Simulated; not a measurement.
Program: an electronic-structure code.

input.yaml

```yaml
crystal:
  periodic: [false, false, false]
  atoms:
    - { symbol: C, position_ang: [-0.647989, 1.055411, -0.355906] }
    - { symbol: Si, position_ang: [0.567376, 0.213825, 0.479303] }
    - { symbol: C, position_ang: [0.338099, -1.623672, 0.027521] }
    - { symbol: O, position_ang: [0.168887, -2.694219, -0.26391] }
    - { symbol: H, position_ang: [-0.755363, 2.134924, -0.28154] }
    - { symbol: H, position_ang: [-1.36788, 0.555361, -0.998033] }
    - { symbol: H, position_ang: [1.69686, 0.358369, 1.392564] }
total_charge: 1
basis:
  gaussian: { orbitals: "6-31G*" }
hamiltonian:
  xc: cam_b3lyp
  dispersion: d4
neb:
  order_check: false
  images: 9
  f_tol: 0.5
  max_iterations: 8
  final_atoms:
    - { symbol: C, position_ang: [-0.64812674, 1.05589851, -0.35558032] }
    - { symbol: Si, position_ang: [0.5677111, 0.21378859, 0.47837536] }
    - { symbol: C, position_ang: [0.3379386, -1.62513493, 0.026453] }
    - { symbol: O, position_ang: [0.17024163, -2.69632374, -0.26365563] }
    - { symbol: H, position_ang: [-1.36785027, 0.55813677, -0.99979167] }
    - { symbol: H, position_ang: [-0.75564801, 2.13533511, -0.27921751] }
    - { symbol: H, position_ang: [1.69572368, 0.3582987, 1.39341577] }
  initial_path:
    images:
      - { positions_ang: [[-0.647989, 1.055411, -0.355906], [0.567376, 0.213825, 0.479303], [0.338099, -1.623672, 0.027521], [0.168887, -2.694219, -0.26391], [-0.755363, 2.134924, -0.28154], [-1.36788, 0.555361, -0.998033], [1.69686, 0.358369, 1.392564]] }
      - { positions_ang: [[-0.65438594, 1.04331357, -0.3542264], [0.56426746, 0.22029144, 0.51635127], [0.36277006, -1.59864655, 0.00926596], [0.19455517, -2.64960705, -0.32962179], [-0.69487734, 2.00101307, -0.4843168], [-1.44001039, 0.64844847, -0.81280467], [1.66767099, 0.33518604, 1.45535142]] }
      - { positions_ang: [[-0.66078288, 1.03121614, -0.35254679], [0.56115893, 0.22675789, 0.55339954], [0.38744111, -1.5736211, -0.00898908], [0.22022333, -2.60499509, -0.39533358], [-0.63439168, 1.86710214, -0.68709359], [-1.51214079, 0.74153594, -0.62757633], [1.63848197, 0.31200307, 1.51813884]] }
      - { positions_ang: [[-0.66717982, 1.01911872, -0.35086719], [0.55805039, 0.23322433, 0.59044782], [0.41211217, -1.54859565, -0.02724413], [0.2458915, -2.56038314, -0.46104537], [-0.57390602, 1.73319121, -0.88987039], [-1.58427118, 0.83462341, -0.442348], [1.60929296, 0.28882011, 1.58092626]] }
      - { positions_ang: [[-0.67357677, 1.00702129, -0.34918759], [0.55494185, 0.23969078, 0.62749609], [0.43678323, -1.5235702, -0.04549917], [0.27155967, -2.51577119, -0.52675715], [-0.51342035, 1.59928029, -1.09264719], [-1.65640158, 0.92771089, -0.25711967], [1.58010395, 0.26563715, 1.64371368]] }
      - { positions_ang: [[-0.67997371, 0.99492386, -0.34750799], [0.55183332, 0.24615722, 0.66454436], [0.46145428, -1.49854474, -0.06375421], [0.29722784, -2.47115924, -0.59246894], [-0.45293469, 1.46536936, -1.29542399], [-1.72853197, 1.02079836, -0.07189133], [1.55091493, 0.24245419, 1.7065011]] }
      - { positions_ang: [[-0.67360431, 1.00711879, -0.34912245], [0.55500887, 0.23968349, 0.62731056], [0.43675115, -1.52386278, -0.04571277], [0.2718306, -2.51619214, -0.52670628], [-0.63591781, 1.28392284, -1.23629752], [-1.53395518, 1.24370571, -0.11335657], [1.57987668, 0.26562309, 1.64388403]] }
      - { positions_ang: [[-0.66723492, 1.01931372, -0.35073692], [0.55818443, 0.23320977, 0.59007676], [0.41204801, -1.54918082, -0.02767132], [0.24643335, -2.56122504, -0.46094362], [-0.81890092, 1.10247632, -1.17717106], [-1.33937839, 1.46661306, -0.1548218], [1.60883843, 0.28879199, 1.58126697]] }
      - { positions_ang: [[-0.66086553, 1.03150865, -0.35235139], [0.56135999, 0.22673604, 0.55284296], [0.38734488, -1.57449886, -0.00962988], [0.22103611, -2.60625794, -0.39518095], [-1.00188404, 0.9210298, -1.1180446], [-1.14480159, 1.68952041, -0.19628704], [1.63780018, 0.31196089, 1.5186499]] }
      - { positions_ang: [[-0.65449613, 1.04370358, -0.35396586], [0.56453554, 0.22026232, 0.51560916], [0.36264174, -1.59981689, 0.00841156], [0.19563887, -2.65129084, -0.32941829], [-1.18486715, 0.73958329, -1.05891814], [-0.9502248, 1.91242776, -0.23775228], [1.66676193, 0.33512979, 1.45603284]] }
      - { positions_ang: [[-0.64812674, 1.05589851, -0.35558032], [0.5677111, 0.21378859, 0.47837536], [0.3379386, -1.62513493, 0.026453], [0.17024163, -2.69632374, -0.26365563], [-1.36785027, 0.55813677, -0.99979167], [-0.75564801, 2.13533511, -0.27921751], [1.69572368, 0.3582987, 1.39341577]] }
  n_images: 5
```

Command:

```bash
$ dft run input.yaml --threads 1 --pin off --max-ram 2048MiB --backend cpu --events-out ev --progress --plain --runs-dir out
```

**Question.** Does this input run?

**Answer.** The input was rejected before any iteration.

```
Error: YAML parse error: error: line 43 column 3: unknown field `n_images`, expected one of images, spring, climbing, order_check, relax_end_points, f_tol, exx_force_gate, max_iterations, max_displacement, density_extrapolation, optimiser, initial_path, freeze_fraction, magnetization_jump, magnetization_bend, levels_near_fermi, parallel_images, constraints, final_atoms
  --> <input>:43:3
   |
41 |       - { positions_ang: [[-0.65449613, 1.04370358, -0.35396586], […
42 |       - { positions_ang: [[-0.64812674, 1.05589851, -0.35558032], […
43 |   n_images: 5
   |   ^ unknown field `n_images`, expected one of images, spring, climbing, order_check, relax_end_points, f_tol, exx_force_gate, max_iterations, max_displacement, density_extrapolation, optimiser, initial_path, freeze_fraction, magnetization_jump, magnetization_bend, levels_near_fermi, parallel_images, constraints, final_atoms
```

Time and hardware: the CAM-B3LYP-D4/6-31G* path search behind this (7 atoms in its input) lasted 0.02 s of wall time on one thread of Arm Neoverse V2. The host was shared, so the time is rough. The program was a development build.
